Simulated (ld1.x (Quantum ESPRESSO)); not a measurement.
Building the PAW potential for lead (PBE, scalar-relativistic).

Input for ld1.x (Quantum ESPRESSO) 7.5:

```
&input
   title='Pb', zed=82., rel=1, dft='PBE', iswitch=3,
   config='[Xe] 4f14 5d10 6s2 6p0.5 6d-2',
   nld=3, rlderiv=2.25, eminld=-4.0, emaxld=5.0, deld=0.02
 /
 &inputp
   pseudotype=3, lpaw=.true., tm=.true., lloc=-1, rcloc=1.75,
   nlcc=.true., new_core_ps=.true., rcore=1.35,
   which_augfun='BG', rmatch_augfun=1.25,
   file_pseudopw='Pb.UPF', file_wfcaegen='ae.wfc', file_wfcncgen='nc.wfc', file_beta='beta', file_chi='chi', file_wfcusgen='us.wfc'
 /
6
6S  1  0   2.00   0.00  1.10  1.50  0.0
6S  1  0   0.00   0.70  1.10  1.50  0.0
6P  2  1   0.50   0.00  1.65  1.95  0.0
6P  2  1   0.00  -0.50  1.65  1.95  0.0
6D  3  2  -2.00  -0.10  1.45  2.05  0.0
6D  3  2  -2.00   2.45  1.45  2.05  0.0
 &test
   configts(1)='6s2 6p0.5'
 /
```

Command:

```bash
ld1.x < Pb.in > Pb.out
```

Output (shortened: banner, matrices, multipoles, cross overlaps and the repeated all-electron block are left out):

```
[... start of the log left out ...]
     [... 1 repeated lines left out ...]
     WARNING: using Bloechl style augmentation functions is not a good idea, as analytical overlap are not implemented in pwscf: use BESSEL or GAUSS instead.
     [... 1 repeated lines left out ...]
     WARNING: using Bloechl style augmentation functions is not a good idea, as analytical overlap are not implemented in pwscf: use BESSEL or GAUSS instead.
     [... 1 repeated lines left out ...]
     WARNING: using Bloechl style augmentation functions is not a good idea, as analytical overlap are not implemented in pwscf: use BESSEL or GAUSS instead.
     [... 1 repeated lines left out ...]
     WARNING: using Bloechl style augmentation functions is not a good idea, as analytical overlap are not implemented in pwscf: use BESSEL or GAUSS instead.
     [... 1 repeated lines left out ...]
     WARNING: using Bloechl style augmentation functions is not a good idea, as analytical overlap are not implemented in pwscf: use BESSEL or GAUSS instead.
     [... 1 repeated lines left out ...]
     WARNING: using Bloechl style augmentation functions is not a good idea, as analytical overlap are not implemented in pwscf: use BESSEL or GAUSS instead.
     [... 1 repeated lines left out ...]
     WARNING: using Bloechl style augmentation functions is not a good idea, as analytical overlap are not implemented in pwscf: use BESSEL or GAUSS instead.
     [... 1 repeated lines left out ...]
     WARNING: using Bloechl style augmentation functions is not a good idea, as analytical overlap are not implemented in pwscf: use BESSEL or GAUSS instead.
     [... 1 repeated lines left out ...]
     WARNING: using Bloechl style augmentation functions is not a good idea, as analytical overlap are not implemented in pwscf: use BESSEL or GAUSS instead.
     [... 1 repeated lines left out ...]
     WARNING: using Bloechl style augmentation functions is not a good idea, as analytical overlap are not implemented in pwscf: use BESSEL or GAUSS instead.
     [... 1 repeated lines left out ...]
     WARNING: using Bloechl style augmentation functions is not a good idea, as analytical overlap are not implemented in pwscf: use BESSEL or GAUSS instead.
     [... 1 repeated lines left out ...]
     WARNING: using Bloechl style augmentation functions is not a good idea, as analytical overlap are not implemented in pwscf: use BESSEL or GAUSS instead.
     [... 1 repeated lines left out ...]
     WARNING: using Bloechl style augmentation functions is not a good idea, as analytical overlap are not implemented in pwscf: use BESSEL or GAUSS instead.
     [... 1 repeated lines left out ...]
     WARNING: using Bloechl style augmentation functions is not a good idea, as analytical overlap are not implemented in pwscf: use BESSEL or GAUSS instead.
     Gaussians generated with zeta:    19.802500

 %%%%%%%%%%%%%%%%%%%%%%%%%%%%%%%%%%%%%%%%%%%%%%%%%%%%%%%%%%%%%%%%%%%%%%%%%%%%%%
     Error in routine new_paw_hamiltonian (1):
     negative rho
 %%%%%%%%%%%%%%%%%%%%%%%%%%%%%%%%%%%%%%%%%%%%%%%%%%%%%%%%%%%%%%%%%%%%%%%%%%%%%%

     stopping ...
```

The run stopped because the spherical valence density built from the smooth waves and the augmentation charge turned negative at some radius.

The run took about 0.24 s on one core of a shared server CPU.
